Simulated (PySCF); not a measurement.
Molfile (atoms numbered from 1):
```
C4HF3O2
     RDKit          3D

 10  9  0  0  0  0  0  0  0  0999 V2000
   -2.3915   -0.4177   -1.1748 O   0  0  0  0  0  0  0  0  0  0  0  0
   -1.8960   -0.2612   -0.0968 C   0  0  0  0  0  0  0  0  0  0  0  0
   -2.5530   -0.2390    1.0570 O   0  0  0  0  0  0  0  0  0  0  0  0
   -0.4692   -0.0677    0.1092 C   0  0  0  0  0  0  0  0  0  0  0  0
    0.7180    0.0827    0.2092 C   0  0  0  0  0  0  0  0  0  0  0  0
    2.1598    0.2711    0.3583 C   0  0  0  0  0  0  0  0  0  0  0  0
    2.5830    1.3689   -0.2796 F   0  0  0  0  0  0  0  0  0  0  0  0
    2.8490   -0.7644   -0.1354 F   0  0  0  0  0  0  0  0  0  0  0  0
    2.5138    0.4022    1.6433 F   0  0  0  0  0  0  0  0  0  0  0  0
   -3.5050   -0.3704    0.9158 H   0  0  0  0  0  0  0  0  0  0  0  0
  1  2  2  0
  2  3  1  0
  2  4  1  0
  4  5  3  0
  5  6  1  0
  6  7  1  0
  6  8  1  0
  6  9  1  0
  3 10  1  0
M  END
```

Geometry: GFN2-xTB; GIAO absolute shieldings from PySCF 2.14, gas phase, non-relativistic, averaged over equivalent atoms.

At PBE0/pcSseg-1 (158 basis functions, 14 s wall time on 1 thread of an AMD EPYC 9R14, shared host):
```json
{"atoms": "O1", "σ (ppm)": "-130.1"}
{"atoms": "O3", "σ (ppm)": "121.8"}
{"atoms": "C2", "σ (ppm)": "31.5"}
{"atoms": "C6", "σ (ppm)": "63.6"}
{"atoms": "C4", "σ (ppm)": "104.2"}
{"atoms": "C5", "σ (ppm)": "108.4"}
{"atoms": "F7/F8/F9", "σ (ppm)": "234.8"}
{"atoms": "H10", "σ (ppm)": "25.06"}
```

Predict the values at OLYP/pcSseg-1 on the same geometry.

Answers


| atoms | σ at OLYP/pcSseg-1 | change |
| --- | --- | --- |
| O1 | -109.9 | +20.2 |
| O3 | 116.0 | -5.8 |
| C2 | 36.8 | +5.3 |
| C6 | 59.7 | -3.9 |
| C4 | 106.3 | +2.1 |
| C5 | 109.8 | +1.4 |
| F7/F8/F9 | 222.7 | -12.1 |
| H10 | 25.33 | +0.27 |

The largest change is at O1 (carbonyl oxygen). Cost: 158 basis functions, 15 s wall time on 1 thread of an AMD EPYC 9R14, shared host. The order of the carbon signals is the same at both levels.

The C=O carbon of an acid or of an amide with N–H lies up to 10 ppm further downfield in solution, through hydrogen bonding that the calculation lacks.
